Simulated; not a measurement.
Program: an electronic-structure code. Geometries: PBE0-D4/def2-TZVP. ΔE: electronic, gas phase. CCSD(T)/CBS adds triple-zeta CCSD(T) − MP2 to the extrapolated MP2 energy (def2 sets, frozen cores). This one scheme is used for every species. Functionals use def2-TZVPP. For Ga outer-core shells are correlated without core-valence functions, which leaves a few kJ/mol of doubt a bond. Scalar relativity is left out up to krypton. Each species was taken in one conformer, which may not be the lowest.

Consider the substitution at a C–C bond: `BC[CH2][GaH2]` + `BN` → `BN[CH2][GaH2]` + `BC`.

```
             level  ΔE (kcal/mol)  difference from CCSD(T)/CBS
       LDA (SPW92)            8.5                          0.8
            PBE-D4            6.8                         -0.9
         revPBE-D4            6.4                         -1.3
        r2SCAN0-D4            7.8                          0.1
            B2PLYP            6.0                         -1.7
               PBE            6.2                         -1.5
            r2SCAN            7.3                         -0.4
           r2SCAN0            7.6                         -0.1
             BHLYP            5.4                         -2.3
       HF/def2-SVP            3.3                         -4.4
SCS-MP2/def2-TZVPP            7.2                         -0.5
   CCSD/def2-TZVPP            7.4                         -0.3
CCSD(T)/def2-TZVPP            7.7                          0.0
    MP2/def2-QZVPP            8.3                          0.6
     MP2/CBS(def2)            8.3                          0.6
    CCSD/CBS(def2)            7.4                         -0.3
       CCSD(T)/CBS            7.7                            0
```

What do rigid-rotor, harmonic-oscillator terms from PBE0-D4/def2-TZVP frequencies (298.15 K, 1 bar) make of the CCSD(T)/CBS value? (Best estimate.)

Computed: ΔZPE = -0.7 kcal/mol, ΔH = +7.4 kcal/mol, ΔS = 23 J/(mol·K), ΔG = +5.8 kcal/mol.

Largest T1 diagnostic among the species: 0.013.

Leaving LDA and LC-ωPBE aside and taking each functional with its dispersion term where it has one, the values, not all of them listed here, spread over 2.9 kcal/mol, from BLYP-D4 to PBE-QIDH. LDA lies +2.4 kcal/mol from PBE without D4. The D4 term adds +1.0 kcal/mol with B3LYP and +0.5 kcal/mol with PBE0; it sums over pairs of atoms, weighted by their polarisabilities, and B3LYP, whose exchange is more repulsive, gets the larger term.

CCSD(T)/CBS has its own doubt, a few kJ/mol and more with outer-core shells, so smaller differences from it don't rank the levels.

B3LYP here is the variant with VWN-RPA as its local correlation; programs differ in this.

Wall-clock times of runs on species here (6 to 12 atoms): revPBE-D4/def2-TZVPP single point (4 runs), 0.55 to 2.3 s each on 2 to 4 threads; PBE0-D4/def2-TZVPP single point (4 runs), 0.65 to 3.1 s each on 2 to 4 threads; LC-wPBE/def2-TZVPP single point (3 runs), 1.5 to 3 s each on 2 to 4 threads; CCSD(T)/def2-QZVPP single point (2 runs), 6.5 to 18 s each on 2 threads, plus one NVIDIA H100 GPU for one of the runs; PBE0-D4/def2-TZVP relaxation (4 runs), 3.3 to 67 s each on 2 to 4 threads; PBE0-D4/def2-TZVP vibrational analysis (4 runs), 9 s to 2.8 min each on 2 to 4 threads. They ran on Arm Neoverse V2 or Intel Xeon at 2.8 GHz (where recorded). Some hosts and some GPUs were shared, and the program was a development build.
